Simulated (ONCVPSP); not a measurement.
## Am, ONCV: configuration errors across variants

ONCVPSP 4.0.1 input, shortened (lines: element, Z, core and valence counts, functional; n l f; lmax; l rc ep ncon nbas qcut; lloc lpopt rc5 dvloc0; l nproj debl; icmod fcfact rcfact), PBE, scalar-relativistic:

```
  Am 95.00   13    5        4      upf
    1    0    2.00
    2    0    2.00
    2    1    6.00
    3    0    2.00
    3    1    6.00
    3    2   10.00
    4    0    2.00
    4    1    6.00
    4    2   10.00
    4    3   14.00
    5    0    2.00
    5    1    6.00
    5    2   10.00
    5    3    7.00
    6    0    2.00
    6    1    6.00
    7    0    1.75
    7    1    0.25
    3
    0    2.45    0.00    3    6    6.30
    1    2.90    0.00    4    9    4.60
    2    2.30    0.46    3    7    3.50
    3    1.80    0.00    4    8    9.30
    3    5    1.80    0.00
    0    2    3.80
    1    2    1.00
    2    3    1.60
    3    0    3.10
    3    3.75    1.30
```

In the d channel the program set the typed energies aside and used 0.050, 1.650, 3.250 Ha.

All-electron excitation energies from the reference (eV): (1) 5f7 6s2 6p6 7s2 7p0 -0.741; (2) 5f7 6s2 6p6 7s1 7p0 5.651; (3) 5f7 6s2 6p6 7s0 7p0 17.527; (4) 5f7 6s2 6p6 7s0 7p1 9.654.

A true bound ghost makes a file unfit for plane-wave use even where its test errors are small: the radial tests pick states by their node count and pass the ghost by.

Errors AE − PS in meV (a dash: test not solved or not reliable):

| change | (1) | (2) | (3) | (4) | bound ghosts | GHOST(+) flags above zero |
| --- | --- | --- | --- | --- | --- | --- |
| base | +0.5 | -3.9 | -9.7 | -5.9 | s | p, d |
| core correction Teter function, fcfact 3.75, rcfact 1 | +0.5 | -3.9 | -9.4 | -5.6 | s | p, d |
| core correction Teter function, fcfact 3.75, rcfact 1.08 | +0.5 | -3.9 | -9.4 | -5.6 | s | p, d |
| core correction Teter function, fcfact 3.75, rcfact 1.32 | +0.5 | -3.9 | -9.8 | -6.0 | s | p, d |
| core correction Teter function, fcfact 3.75, rcfact 1.56 | +0.5 | -4.2 | -13 | -8.3 | s | p, d |
| core correction Teter function, fcfact 3.75, rcfact 1.72 | +0.4 | -5.1 | -24 | -16 | s | p, d |
| core correction Teter function, fcfact 3.75, rcfact 1.9 | +0.1 | -8.9 | -65 | -42 | s | p, d |
| core correction Teter function, fcfact 3.75, rcfact 2.04 | -0.3 | -16 | -128 | -76 | s | p, d |

Question: Give the same row for: core correction Teter function, fcfact 3.75, rcfact 1.46.

Answer: +0.5, -4.0, -11, -6.7; bound ghosts: s; GHOST(+) flags above zero: p, d.

Timing: 9 timed runs behind this needed 9.9 to 11 s of wall time each (median 10 s), on one thread (processor not recorded).
